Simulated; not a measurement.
Values are calculated unless marked as measured or tabulated.
Question: These are the eigenvalues of the occupied orbitals of an atom or ion with whole-number occupations (eV). Code: a radial shooting solver on a logarithmic mesh with Libxc functionals. Model: Dirac Kohn-Sham, PBE, spin-unpolarised, spherical densities, point nucleus.

1s1/2: -157803.7
2s1/2: -30972.59
2p1/2: -29949.09
2p3/2: -22738.57
3s1/2: -8123.828
3p1/2: -7665.075
3p3/2: -5950.723
3d3/2: -5273.826
3d5/2: -4956.458
4s1/2: -2226.891
4p1/2: -2014.311
4p3/2: -1540.777
4d3/2: -1219.257
4d5/2: -1137.613
4f5/2: -714.0642
4f7/2: -690.8674
5s1/2: -541.4161
5p1/2: -452.1186
5p3/2: -325.2929
5d3/2: -198.1691
5d5/2: -179.7208
6s1/2: -95.8065
6p1/2: -68.1161
6p3/2: -47.2626
5f5/2: -37.4631
5f7/2: -34.4701
7s1/2: -20.3259

Which element is it, and in what charge state? The configuration may be excited. Open shells, if any, are shared by 2j + 1.

Answer: Z = 104, rutherfordium, charge +2: Rf2+ in [Rn] 5f14 7s2. The list shows which subshells hold electrons but not how many an open one holds; the 1s level, -5799.2 hartree, gives Z - s = 107.7 by -(Z - s)^2/2, which with screening and relativity narrows Z to a few neighbours, and the depths of the outer levels then fix element, charge and occupations together.

Timing: the run behind this needed 0.25 s of wall time on one thread (processor not recorded).
